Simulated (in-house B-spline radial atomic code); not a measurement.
Successive ionisation energies of mendelevium; each step leads to the configuration of the next row (after the last: [Rn] 5f5/2(5)). Dirac energy differences include first-order Breit, QED and recoil terms. NIST's values go from ground level to ground level; the uncertainty of those that are theory runs from under 0.1 % in few-electron ions to several per cent in heavy many-electron ones. Computed with an all-electron radial atomic-structure program (B-spline basis): Dirac-Hartree-Fock, jj configuration that fills j = l - 1/2 first, finite nuclei.

A number in brackets counts the electrons of a j subshell.

```json
{"ion": "Md", "configuration": "[Rn] 5f5/2(6) 5f7/2(7) 7s2", "ionisation energy (eV)": "5.40", "tabulated value (eV)": "6.58", "tabulated kind": "semi-empirical", "computed minus tabulated (eV)": "-1.18", "highest orbital": "7s1/2", "largest mean radius (bohr)": "4.0806"}
{"ion": "Md+", "configuration": "[Rn] 5f5/2(6) 5f7/2(7) 7s1", "ionisation energy (eV)": "11.68", "tabulated value (eV)": "12.4", "tabulated kind": "semi-empirical", "computed minus tabulated (eV)": "-0.72", "highest orbital": "7s1/2", "largest mean radius (bohr)": "3.6536"}
{"ion": "Md2+", "configuration": "[Rn] 5f5/2(6) 5f7/2(7)", "ionisation energy (eV)": "23.06", "tabulated value (eV)": "24.3", "tabulated kind": "semi-empirical", "computed minus tabulated (eV)": "-1.24", "highest orbital": "5f7/2", "largest mean radius (bohr)": "1.6532"}
{"ion": "Md3+", "configuration": "[Rn] 5f5/2(6) 5f7/2(6)", "ionisation energy (eV)": "39.40", "tabulated value (eV)": "40", "tabulated kind": "semi-empirical", "computed minus tabulated (eV)": "-0.60", "highest orbital": "5f7/2", "largest mean radius (bohr)": "1.5984"}
{"ion": "Md4+", "configuration": "[Rn] 5f5/2(6) 5f7/2(5)", "ionisation energy (eV)": "57.02", "tabulated value (eV)": "54.1", "tabulated kind": "tabulated theory", "computed minus tabulated (eV)": "2.92", "highest orbital": "5f7/2", "largest mean radius (bohr)": "1.5487"}
{"ion": "Md5+", "configuration": "[Rn] 5f5/2(6) 5f7/2(4)", "ionisation energy (eV)": "75.75", "tabulated value (eV)": "76", "tabulated kind": "tabulated theory", "computed minus tabulated (eV)": "-0.25", "highest orbital": "5f7/2", "largest mean radius (bohr)": "1.5039"}
{"ion": "Md6+", "configuration": "[Rn] 5f5/2(6) 5f7/2(3)", "ionisation energy (eV)": "95.48", "tabulated value (eV)": "96", "tabulated kind": "tabulated theory", "computed minus tabulated (eV)": "-0.52", "highest orbital": "5f7/2", "largest mean radius (bohr)": "1.4633"}
{"ion": "Md7+", "configuration": "[Rn] 5f5/2(6) 5f7/2(2)", "ionisation energy (eV)": "116.11", "tabulated value (eV)": "115.1", "tabulated kind": "tabulated theory", "computed minus tabulated (eV)": "1.01", "highest orbital": "5f7/2", "largest mean radius (bohr)": "1.4263"}
{"ion": "Md8+", "configuration": "[Rn] 5f5/2(6) 5f7/2(1)", "ionisation energy (eV)": "137.60", "tabulated value (eV)": "143.9", "tabulated kind": "tabulated theory", "computed minus tabulated (eV)": "-6.30", "highest orbital": "6p3/2", "largest mean radius (bohr)": "1.3924"}
{"ion": "Md9+", "configuration": "[Rn] 5f5/2(6)", "ionisation energy (eV)": "165.43", "tabulated value (eV)": "162", "tabulated kind": "tabulated theory", "computed minus tabulated (eV)": "3.43", "highest orbital": "6p3/2", "largest mean radius (bohr)": "1.3611"}
```

Q: Where is the largest jump?

A: From Md to Md+, by a factor of 2.16 (5.3975 to 11.68 eV); the highest orbital goes from 7s1/2 to 7s1/2.

Q: How far is this level of theory from the measured and semi-empirical values?

A: Over those 4 rows the differences run from -1.24 to -0.601 eV (mean absolute value 0.94 eV). The calculation leaves out correlation and, in open shells, the multiplet splittings that an average leaves out.

Time and hardware: 11 timed runs behind this needed 1.2 to 2.8 s of wall time each (median 1.6 s), on one thread (processor not recorded).
